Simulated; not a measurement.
Species: neutral nickel. Configuration: [Ar] 3d6 4s2 4f2 (not the ground configuration).

All-electron calculation, Dirac Kohn-Sham, BLYP, spin-unpolarised, spherical densities, finite nucleus; open shells fill j = l - 1/2 first; Fermi nuclear charge, rms radius 3.7757 fm. Program: a radial shooting solver on a logarithmic mesh with Libxc functionals.

Energy parts (hartree):
| part | energy |
|---|---|
| total | -1519.31903 |
| kinetic | 1544.13538 |
| electron-nucleus | -3622.77188 |
| Hartree | 621.84712 |
| exchange-correlation | -62.52964 |

Orbitals (lengths in bohr, moments of r in powers of bohr):
[
 {"orbital": "1s1/2", "occ.": "2", "eigenvalue (hartree)": "-302.9408", "<1/r>": "28.09"},
 {"orbital": "2s1/2", "occ.": "2", "eigenvalue (hartree)": "-37.26290", "<1/r>": "6.096"},
 {"orbital": "2p1/2", "occ.": "2", "eigenvalue (hartree)": "-32.65794", "<1/r>": "6.049"},
 {"orbital": "2p3/2", "occ.": "4", "eigenvalue (hartree)": "-32.01534", "<1/r>": "5.923"},
 {"orbital": "3s1/2", "occ.": "2", "eigenvalue (hartree)": "-5.16148", "<1/r>": "1.952"},
 {"orbital": "3p1/2", "occ.": "2", "eigenvalue (hartree)": "-3.74916", "<1/r>": "1.831"},
 {"orbital": "3p3/2", "occ.": "4", "eigenvalue (hartree)": "-3.66409", "<1/r>": "1.802"},
 {"orbital": "3d3/2", "occ.": "4", "eigenvalue (hartree)": "-1.34765", "<1/r>": "1.504"},
 {"orbital": "3d5/2", "occ.": "2", "eigenvalue (hartree)": "-1.33699", "<1/r>": "1.497"},
 {"orbital": "4s1/2", "occ.": "2", "eigenvalue (hartree)": "-0.75069", "<1/r>": "0.6089"},
 {"orbital": "4f5/2", "occ.": "2", "eigenvalue (hartree)": "-0.01676", "<1/r>": "0.1075"}
]

The highest occupied level is 4f5/2 at -0.456 eV. The density falls to 0.001 e/bohr^3 at r = 3.72 bohr.

Empty levels of this run are not shown, since the potential may be unsettled where no density lies.

Run time: the run behind this took 0.18 s of wall time on one thread of Arm Neoverse V2. The host was shared with other jobs.
